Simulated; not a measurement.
Values are calculated unless marked as measured or tabulated.
The platinum ion Pt2+, configuration [Kr] 4d10 4f14 5s2 5p5 5d8 6p1 (not the ground configuration).

Code: a radial shooting solver on a logarithmic mesh with Libxc functionals. Model: scalar-relativistic Kohn-Sham, SCAN, spin-unpolarised, spherical densities, finite nucleus; meta-GGA in the generalised Kohn-Sham scheme; Fermi nuclear charge, rms radius 5.427 fm.

Energy parts (hartree):
total: -18408.9307
kinetic: 20522.2517
electron-nucleus: -45659.0054
Hartree: 7082.2259
exchange-correlation: -354.4030

Orbitals (lengths in bohr, moments of r in powers of bohr; r(max) is where P^2 peaks; r(90%) holds 90 % of the orbital's charge):
[
 {"orbital": "1s", "occ.": "2", "eigenvalue (hartree)": "-2885.717", "<1/r>": "93.92", "r(max)": "0.01062", "r(90%)": "0.0313", "<r^2>": "0.0004063"},
 {"orbital": "2s", "occ.": "2", "eigenvalue (hartree)": "-508.8891", "<1/r>": "22.04", "r(max)": "0.06117", "r(90%)": "0.112", "<r^2>": "0.006198"},
 {"orbital": "2p", "occ.": "6", "eigenvalue (hartree)": "-441.1058", "<1/r>": "19.67", "r(max)": "0.05059", "r(90%)": "0.106", "<r^2>": "0.005201"},
 {"orbital": "3s", "occ.": "2", "eigenvalue (hartree)": "-120.8293", "<1/r>": "8.174", "r(max)": "0.1724", "r(90%)": "0.274", "<r^2>": "0.03996"},
 {"orbital": "3p", "occ.": "6", "eigenvalue (hartree)": "-100.9722", "<1/r>": "7.470", "r(max)": "0.1715", "r(90%)": "0.281", "<r^2>": "0.04102"},
 {"orbital": "3d", "occ.": "10", "eigenvalue (hartree)": "-79.38079", "<1/r>": "7.027", "r(max)": "0.1400", "r(90%)": "0.264", "<r^2>": "0.03406"},
 {"orbital": "4s", "occ.": "2", "eigenvalue (hartree)": "-27.04548", "<1/r>": "3.489", "r(max)": "0.3900", "r(90%)": "0.594", "<r^2>": "0.1942"},
 {"orbital": "4p", "occ.": "6", "eigenvalue (hartree)": "-20.50380", "<1/r>": "3.158", "r(max)": "0.4099", "r(90%)": "0.640", "<r^2>": "0.2215"},
 {"orbital": "4d", "occ.": "10", "eigenvalue (hartree)": "-12.52450", "<1/r>": "2.827", "r(max)": "0.4182", "r(90%)": "0.699", "<r^2>": "0.2531"},
 {"orbital": "4f", "occ.": "14", "eigenvalue (hartree)": "-3.69257", "<1/r>": "2.393", "r(max)": "0.3855", "r(90%)": "0.829", "<r^2>": "0.3220"},
 {"orbital": "5s", "occ.": "2", "eigenvalue (hartree)": "-4.84696", "<1/r>": "1.425", "r(max)": "0.8641", "r(90%)": "1.35", "<r^2>": "1.004"},
 {"orbital": "5p", "occ.": "5", "eigenvalue (hartree)": "-3.11451", "<1/r>": "1.217", "r(max)": "0.9726", "r(90%)": "1.57", "<r^2>": "1.335"},
 {"orbital": "5d", "occ.": "8", "eigenvalue (hartree)": "-1.14498", "<1/r>": "0.8767", "r(max)": "1.212", "r(90%)": "2.25", "<r^2>": "2.561"},
 {"orbital": "6p", "occ.": "1", "eigenvalue (hartree)": "-0.58886", "<1/r>": "0.4190", "r(max)": "2.657", "r(90%)": "4.37", "<r^2>": "10.19"}
]

The highest occupied level is 6p at -16.024 eV. The electron density at the nucleus is 2.116e+06 e/bohr^3 (large components only).

Empty levels of this run are not shown, since the potential may be unsettled where no density lies.

The run behind this took 0.14 s (wall time) on one thread (processor not recorded).
